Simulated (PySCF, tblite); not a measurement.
Isomers of C4H4FO2 (doublet state), one GFN2-xTB conformer each. Single-point energies are computed at B3LYP/pcH-1 (PySCF, gas phase, no added dispersion term), electronic only. GFN2-xTB treats the open shell by occupation alone, and not every SCF solution was tested for stability.

Problem. Rank them by B3LYP/pcH-1 energy, lowest first (kcal/mol).
A. `[O:1]=[CH:2]/[C:3]([F:4])=[CH:5]\[CH:6][OH:7]` (doublet state) with O1–C2–C3–F4 180°, C3–C5–C6–O7 180°, C5–C6–O7–H 0°
B. `[CH3:1][C@@H:2]1[O:3][C@:4]1([F:5])[C:6]=[O:7]` (doublet state) with O3–C4–C6–O7 156°
C. `[CH2:1][C@@H:2]1[O:3][C@:4]1([F:5])[CH:6]=[O:7]` (doublet state) with H–C1–C2–O3 -167° and 18°, O3–C4–C6–O7 -36°

Solution. A (0.0), B (30.9), C (39.6).

As drawn, the lowest has an O–H bond, which the highest lacks; the highest has a three-membered ring, which the lowest lacks. GFN2-xTB itself gives, in the same order: 0.0, 22.8, 29.4. Both levels put the same isomer lowest; measured from each level's own lowest isomer, the values differ by up to 10.2 kcal/mol ([CH2][C@@H]1O[C@]1(F)C=O: 29.4 against 39.6).

Problem. What happens when harmonic zero-point energies from GFN2-xTB frequencies are added?

Solution. 
```json
{"SMILES": "O=C/C(F)=C\\[CH]O", "ZPE (kcal/mol)": "45.0", "electronic (kcal/mol)": "0.0", "with ZPE (kcal/mol)": "0.0"}
{"SMILES": "C[C@@H]1O[C@]1(F)[C]=O", "ZPE (kcal/mol)": "45.5", "electronic (kcal/mol)": "30.9", "with ZPE (kcal/mol)": "31.4"}
{"SMILES": "[CH2][C@@H]1O[C@]1(F)C=O", "ZPE (kcal/mol)": "43.7", "electronic (kcal/mol)": "39.6", "with ZPE (kcal/mol)": "38.3"}
```

The zero-point energies span 1.8 kcal/mol. The order is unchanged.

Wall-clock times with 11 atoms in the input: PySCF (3 runs), 27 to 81 s each. They ran on one thread of Intel Xeon 6975P-C or Intel Xeon at 2.5 GHz. The times give a sense of scale. The hosts were shared, so the times are rough.
